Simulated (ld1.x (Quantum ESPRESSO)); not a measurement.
Transferability test, TM potential for einsteinium (Es)

```
Element                 : Es (Z = 99)
Generator               : ld1.x (Quantum ESPRESSO) 7.5
Type                    : norm-conserving Troullier–Martins (Kleinman–Bylander form)
Functional              : Wu–Cohen
Relativity              : fully relativistic
Frozen core             : [Xe] 4f14 5d10
Valence charge          : 21
Reference configuration : 5f11 6s2 6p6 6d0 7s0.5 7p0 (charge +1.5)
Partial waves           : 6p (bound): rc 2.30 bohr; 6d (bound, empty): rc 3.30 bohr; 5f (bound): rc 1.35 bohr; 6s (bound): rc 2.25 bohr
Local potential         : the s channel
Core correction         : none
```

Open shells are filled in proportion to 2j + 1 (rel_dist='average').

Occupied shells without a wave of their own: 7s. They enter only through the test configuration that unscreens the potential.

Energies are relative to the spin-unpolarised reference configuration 5f11 6s2 6p6 6d0 7s0.5 7p0; without spin polarisation the order of configurations can differ from experiment. Not all tests gave a result: 2 of 7 tests not solved or not reliable. Left out of the table: 5f11 6s2 6p6 6d0 7s2 7p0 (pseudo-atom not self-consistent, printed error -3722 eV); 5f11 6s2 6p6 6d0.5 7s1.5 7p0 (pseudo-atom not self-consistent, printed error -3732 eV).

Problem. Give the all-electron excitation energy and the error of the potential for: 5f11 6s2 6p6 6d0 7s1 7p0; 5f11 6s2 6p6 6d0 7s0 7p0; 5f10 6s2 6p6 6d0 7s0 7p0; 5f11 6s2 6p5 6d0 7s2 7p0; 5f9 6s2 6p6 6d0 7s0 7p0.

Solution.

```
   valence configuration  charge  ΔE all-electron (eV)  error AE − PS (meV)
5f11 6s2 6p6 6d0 7s1 7p0      +1                -5.425                +1532
5f11 6s2 6p6 6d0 7s0 7p0      +2                 6.938                -1955
5f10 6s2 6p6 6d0 7s0 7p0      +3                32.983                -2737
5f11 6s2 6p5 6d0 7s2 7p0      +1                19.057                +5374
 5f9 6s2 6p6 6d0 7s0 7p0      +4                74.579                -3200
```

Levels in the configuration 5f11 6s2 6p6 6d0 7s1 7p0:

```
   level  all-electron (eV)  pseudo (eV)
5f j=5/2            -12.123      -11.333
5f j=7/2            -10.338       -9.560
6s j=1/2            -64.632      -63.875
6p j=1/2            -42.050      -41.333
6p j=3/2            -28.263      -27.616
7s j=1/2             -9.416      -12.060
```

These tests converged, but a pseudo level misses the all-electron one widely, so the file describes the atom poorly there or has found another state: 5f11 6s2 6p6 6d0 7s1 7p0: 7s by 2.6 eV; 5f11 6s2 6p6 6d0 7s0 7p0: empty 7s by 4.4 eV; 5f10 6s2 6p6 6d0 7s0 7p0: empty 7s by 6.4 eV; 5f11 6s2 6p5 6d0 7s2 7p0: 5f by 2.5 eV; 5f9 6s2 6p6 6d0 7s0 7p0: empty 7s by 8.8 eV. The 7s level has no wave, so the channel is fitted at the deeper level alone: the likely source of the large errors.

A Bessel basis up to 400 Ry misses an occupied level by 1.39 Ry, so cutoffs were not judged. Note: ghost state, extra bound levels that the all-electron valence spectrum of the same l lacks: p1/2 at -16.6 eV (other channels not judged). The potential misses its own reference levels by up to 3.5 eV, so it is not fit for use.

Time and hardware: the calculation behind this took 10 s on one thread (processor not recorded).
